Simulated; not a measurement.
MP2, SCS-MP2 and SOS-MP2 from spin components

System: H$_{2}$BO$_{3}$, charge -1, singlet, at a GFN2-xTB geometry (a state made from the parent by changing its charge) (a gas-phase anion, which may not be bound at this level). Level: MP2/6-31G. Sums are taken with unrounded values, so a last digit can differ.

The input:
Input:
```yaml
crystal:
  periodic: [false, false, false]
  atoms:
    - {symbol: O, position_ang: [1.38853713, -0.51590583, 0.01051031]}
    - {symbol: B, position_ang: [0.20908749, -0.07768568, 0.00158265]}
    - {symbol: O, position_ang: [-1.00172711, -0.92452147, -0.01805196]}
    - {symbol: O, position_ang: [-0.15521681, 1.35437970, 0.00929466]}
    - {symbol: H, position_ang: [-1.79094674, -0.38149600, -0.00178848]}
    - {symbol: H, position_ang: [-1.10723642, 1.45830523, -0.02014885]}
basis:
  gaussian:
    orbitals: 6-31G
total_charge: -1
magnetization: {spin_polarized: false}
correlation: {method: mp2}
```

It gave an SCF energy of -250.460032 Eh, a same-spin correlation energy of -0.111724 Eh and an opposite-spin one of -0.313707 Eh.

Work out the MP2, SCS-MP2 (6/5 and 1/3) and SOS-MP2 (1.3 and 0) correlation and total energies.

MP2: -0.313707 + (-0.111724) = -0.425430 Eh, total -250.885463 Eh, as the program printed. SCS-MP2: 1.2 × (-0.313707) + (-0.111724)/3 = -0.413689 Eh, total -250.873722 Eh. SOS-MP2: 1.3 × (-0.313707) = -0.407819 Eh, total -250.867851 Eh. Opposite spins carry 74 % of the MP2 correlation; same-spin pairs are already kept apart by exchange.
